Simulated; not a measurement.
```yaml
crystal:
  periodic: [false, false, false]
  atoms:
    - {symbol: C, position_ang: [1.293236, -4.461692, -0.211314]}
    - {symbol: S, position_ang: [3.080974, -1.494004, 1.780111]}
    - {symbol: Si, position_ang: [0.893907, 2.374009, -0.139144]}
    - {symbol: Si, position_ang: [1.166432, 1.996444, -5.274480]}
    - {symbol: C, position_ang: [-2.746037, 2.499956, 1.630952]}
    - {symbol: In, position_ang: [-1.695889, -0.222308, 5.546228]}
    - {symbol: H, position_ang: [2.231636, -4.648487, -2.408303]}
    - {symbol: H, position_ang: [-1.076955, -4.128666, -0.353361]}
    - {symbol: H, position_ang: [1.712215, -6.480613, 1.009398]}
    - {symbol: H, position_ang: [2.846050, 4.773567, 0.935546]}
    - {symbol: H, position_ang: [-0.722640, -0.472247, -6.309631]}
    - {symbol: H, position_ang: [4.236028, 1.440833, -6.266715]}
    - {symbol: H, position_ang: [0.077154, 4.761311, -6.648413]}
    - {symbol: H, position_ang: [-3.399486, 4.738424, 2.202797]}
    - {symbol: H, position_ang: [-4.489528, 1.466081, 0.345919]}
    - {symbol: H, position_ang: [-0.136054, 1.537244, 8.516505]}
    - {symbol: H, position_ang: [-3.271066, -3.679830, 5.643883]}
basis:
  gaussian: {orbitals: ANO-RCC-VTZP, point_charges: [{charge: 1.00, position_ang: [4.930, 0.500, 0.872]}]}
hamiltonian: {xc: {name: wB97X-V}}
output: {forces: true}
```

```sh
$ dft run in.yaml --threads 2 --pin off --events-out ev --progress --plain --max-ram 22528MiB --backend cuda --devices 0, --max-vram 18GiB
```

It prints (some lines left out):

```
Functional definition: wB97X-V
2814 factors; their error is unknown
728 factors; integrals over basis functions are off by at most 7.0e-5 eV
mean field evaluation 1: about -188816.5932 eV, gradient 5.9e1 eV
mean field evaluation 2: about -188270.9717 eV, gradient 2.2e2 eV
mean field evaluation 4: about -188785.8036 eV, gradient 5.5e1 eV
mean field evaluation 8: about -188857.1207 eV, gradient 5.5e0 eV
mean field evaluation 16: about -188858.4979 eV, gradient 4.8e-2 eV
mean field evaluation 64: about -188858.5706 eV, gradient 1.3e-2 eV
mean field -188858.68527759 eV, -6940.4286709368 hartree, gradient 3.7e-6 eV, S^2 0.000000; 18 other end points of the search recorded, 0 dependent functions left out
reference -188858.68526815 eV, -6940.4286705900 hartree; 58, 58 occupied and 326, 326 virtual orbitals, 2814 factors
Total energy: -188858.68526815 eV, -6940.4286705900 hartree
Relativity: scalar
Atom 0 at     1.293236    -4.461692    -0.211314 Å, force    -0.726490    -1.553677    -0.922897 eV/Å
Atom 1 at     3.080974    -1.494004     1.780111 Å, force     0.707468     1.103963    -0.811591 eV/Å
Atom 2 at     0.893907     2.374009    -0.139144 Å, force     0.894684     1.187944     0.337157 eV/Å
Atom 3 at     1.166432     1.996444    -5.274480 Å, force     0.068709    -0.097863    -1.389187 eV/Å
Atom 4 at    -2.746037     2.499956     1.630952 Å, force    -2.531576     1.303600    -0.792439 eV/Å
Atom 5 at    -1.695889    -0.222308     5.546228 Å, force     0.025639    -0.287176     0.513202 eV/Å
Atom 6 at     2.231636    -4.648487    -2.408303 Å, force    -0.995020     0.194637     2.303510 eV/Å
Atom 7 at    -1.076955    -4.128666    -0.353361 Å, force     2.417383    -0.305732     0.157434 eV/Å
Atom 8 at     1.712215    -6.480613     1.009398 Å, force    -0.424992     2.139167    -1.266501 eV/Å
Atom 9 at     2.846050     4.773567     0.935546 Å, force    -1.003079    -1.467176    -0.600523 eV/Å
Atom 10 at    -0.722640    -0.472247    -6.309631 Å, force     0.876461     1.147090     0.535680 eV/Å
Atom 11 at     4.236028     1.440833    -6.266715 Å, force    -1.446442     0.263574     0.523209 eV/Å
Atom 12 at     0.077154     4.761311    -6.648413 Å, force     0.512202    -1.294530     0.694598 eV/Å
Atom 13 at    -3.399486     4.738424     2.202797 Å, force     0.630304    -2.694523    -0.776987 eV/Å
Atom 14 at    -4.489528     1.466081     0.345919 Å, force     1.985785     1.383302     1.538310 eV/Å
Atom 15 at    -0.136054     1.537244     8.516505 Å, force    -0.245554    -0.291484    -0.517895 eV/Å
Atom 16 at    -3.271066    -3.679830     5.643883 Å, force     0.257819     0.528915    -0.047732 eV/Å
Dipole moment:    -3.849688     0.533376     1.879494 e Å
```

What is wrong with this run?

The geometry is stretched to more than twice its size. Self-consistency was reached. The result belongs to that input, not to the molecule as meant.
